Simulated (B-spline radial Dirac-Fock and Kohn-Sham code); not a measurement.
# X-ray form factors of bohrium in several charge states

Model: Dirac-Fock densities. Program: a radial finite-basis atomic code.

Configurations: Bh⁹⁴⁺ [Ne] 3s2 3p1; Bh⁹⁵⁺ [Ne] 3s2; Bh⁹⁶⁺ [Ne] 3s1; Bh⁹⁹⁺ [He] 2s2 2p4; Bh¹⁰¹⁺ [He] 2s2 2p2; Bh¹⁰²⁺ [He] 2s2 2p1. The first column is f₀ of Bh⁹⁴⁺, the others are differences from it.

```
s (Å⁻¹)   Bh⁹⁴⁺  Δ Bh⁹⁵⁺  Δ Bh⁹⁶⁺  Δ Bh⁹⁹⁺  Δ Bh¹⁰¹⁺  Δ Bh¹⁰²⁺
      0  13.000   -1.000   -2.000   -5.000    -7.000    -8.000
    0.1  12.996   -0.999   -1.998   -4.997    -6.996    -7.996
    0.2  12.982   -0.996   -1.992   -4.986    -6.985    -7.984
    0.3  12.960   -0.990   -1.981   -4.969    -6.966    -7.964
    0.4  12.929   -0.982   -1.966   -4.945    -6.940    -7.937
    0.5  12.889   -0.973   -1.948   -4.914    -6.906    -7.902
    0.7  12.785   -0.947   -1.899   -4.834    -6.817    -7.810
    0.9  12.648   -0.914   -1.835   -4.729    -6.702    -7.689
    1.1  12.482   -0.874   -1.758   -4.602    -6.562    -7.543
    1.4  12.183   -0.804   -1.622   -4.376    -6.312    -7.281
```

Values without a named source are computed, but for edge energies of neutral atoms, which are taken from tables.
